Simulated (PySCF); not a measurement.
A side-by-side comparison of computed properties.

First species: C₇H₉ClF₂.
Numbering: `[CH3:1]/[CH:2]=[C:3](\[CH:4]=[CH:5]\[F:6])[CH2:7][C@@H:8]([F:9])[Cl:10]` (hydrogens: H11, H12, H13 on C1; H14 on C2; H15 on C4; H16 on C5; H17, H18 on C7; H19 on C8)

Second species: C6H13P.
SMILES: `C(PC(C)(C)C)=C`

Levels: PBE0/pcSseg-1 for dipole moment, HOMO energy, LUMO energy and HOMO–LUMO gap; GFN2-xTB for rotational constant A and rotational constant C. Geometries: GFN2-xTB. Each species is one conformer at its optimised geometry, gas phase, non-relativistic unless stated; the electronic structure was computed with PySCF and density fitting.

Dipoles, sizes and rotational constants follow the conformer. The torsions of the flexible species, by atom-mapped SMILES:
- `[CH3:1]/[CH:2]=[C:3](\[CH:4]=[CH:5]\[F:6])[CH2:7][C@@H:8]([F:9])[Cl:10]`: C2–C3–C4–C5 -176°, C2–C3–C7–C8 91°, C3–C7–C8–F9 67°
- `[CH2:1]=[CH:2][PH:3][C:4]([CH3:5])([CH3:6])[CH3:7]`: C1–C2–P3–C4 116°, C2–P3–C4–C5 75°

Values for the first species:

```
Dipole moment         : 2.80 D
HOMO energy           : -6.68 eV
LUMO energy           : -1.09 eV
HOMO–LUMO gap         : 5.59 eV
Rotational constant A : 1.305 GHz
Rotational constant C : 0.472 GHz
```

(1) Estimate the same properties for the second species, and the change in each.

Answers

(1) 
```csv
property,first,second,second less first
dipole moment,2.80 D,1.31 D,-1.49 D
HOMO energy,-6.68 eV,-6.55 eV,+0.13 eV
LUMO energy,-1.09 eV,-0.18 eV,+0.91 eV
HOMO–LUMO gap,5.59 eV,6.37 eV,+0.78 eV
rotational constant A,1.305 GHz,3.384 GHz,+2.079 GHz
rotational constant C,0.472 GHz,1.334 GHz,+0.862 GHz
```

On the first: The dipole equals about 9.3 × 10⁻³⁰ C·m (1 D = 3.33564 × 10⁻³⁰ C·m). A dipole of 2.80 D is allowed in C1, and pure rotational transitions are dipole-allowed.

On the second: The dipole matches unit charges of opposite sign 0.27 Å apart (1 e·Å = 4.8032 D). A dipole of 1.31 D is allowed in C1, and pure rotational transitions are dipole-allowed.

Timing: of two timed runs behind this (PBE0/pcSseg-1 NMR shielding; inputs of 19 to 20 atoms), the shorter took 29 s of wall time and the longer 43 s, on one thread of Arm Neoverse V1 (where recorded). Some hosts were shared with other jobs, which can slow a run.
